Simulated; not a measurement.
Reactions of FGeH3OSi, SMILES `[F][Ge][O][SiH3]`.

Gas-phase electronic energies from the program, PBE0-D4/def2-TZVP geometries. CCSD(T)/CBS adds triple-zeta CCSD(T) − MP2 to the extrapolated MP2 energy (def2 sets, frozen cores). This one scheme is used for every species. DFT in def2-TZVPP. B3LYP here is the variant with VWN-RPA as its local correlation; programs differ in this. For Ga, Ge outer-core shells are correlated without core-valence functions, which leaves a few kJ/mol of doubt a bond. Scalar relativity is left out up to krypton. Each species was taken in one conformer, which may not be the lowest.

```tsv
reaction	B3LYP-D4 (kcal/mol)	MP2/CBS(def2) (kcal/mol)	ωB97M-V (kcal/mol)	CCSD(T)/CBS(def2) (kcal/mol)
`[F][Ge][O][SiH3]` + `[SiH3]N[SiH3]` → `[F][Ge][N]([SiH3])[SiH3]` + `O[SiH3]`	7.2	5.1	7.0	5.6
`[F][Ge][O][SiH3]` + `C[S][Ga]([Cl])[Cl]` → `C[S][Ge][F]` + `[SiH3][O][Ga]([Cl])[Cl]`	8.6	9.8	9.7	9.2
`[F][Ge][O][SiH3]` + `CO[SiH2]OC` → `CO[SiH2]O[SiH3]` + `C[O][Ge][F]`	-2.2	-2.0	-1.5	-2.0
`[F][Ge][O][SiH3]` + `CC(C)(C)O` → `CC(C)(C)[O][Ge][F]` + `O[SiH3]`	2.0	1.9	2.8	2.5
`[F][Ge][O][SiH3]` + `O[SiH2]S` → `O[SiH2]S[SiH3]` + `[OH][Ge][F]`	8.8	7.4	8.0	8.2
`[F][Ge][O][SiH3]` + `[NH2][Ge]([NH2])([F])[F]` → `[NH2][Ge][O][SiH3]` + `[NH2][Ge]([F])([F])[F]`	6.5	5.7	6.6	5.9
`[F][Ge][O][SiH3]` + `NC(O)O` → `OC(O)N[SiH3]` + `[OH][Ge][F]`	13.9	13.9	13.4	14.0
`[F][Ge][O][SiH3]` + `C[SiH](N)O` → `C[SiH](N)O[SiH3]` + `[OH][Ge][F]`	-2.9	-2.3	-2.7	-2.3
`[F][Ge][O][SiH3]` + `CC(C)CCS` → `C[CH](C)[Ge][F]` + `[SiH3]OCCS`	44.9	47.7	45.9	45.5
`[F][Ge][O][SiH3]` + `CC(C)O[SiH](F)Cl` → `F[SiH](Cl)O[SiH3]` + `CC(C)[O][Ge][F]`	-0.4	-0.4	0.3	-0.4
```

Largest T1 diagnostic: 0.015, for `C[O][Ge][F]`.

Wall-clock times of runs on species here (4 to 18 atoms): PBE0-D4/def2-TZVPP single point (28 runs), 0.65 to 7.5 s each on 2 to 8 threads, plus one NVIDIA H100 GPU for 5 of the runs; PBE0-D4/def2-TZVP vibrational analysis (21 runs), 16 s to 4.7 min each on 2 to 8 threads, plus one NVIDIA H100 GPU for one of the runs. They ran on various AMD EPYC, Arm Neoverse and Intel Xeon processors (where recorded). Some hosts and some GPUs were shared, so the times are rough. The program was a development build.
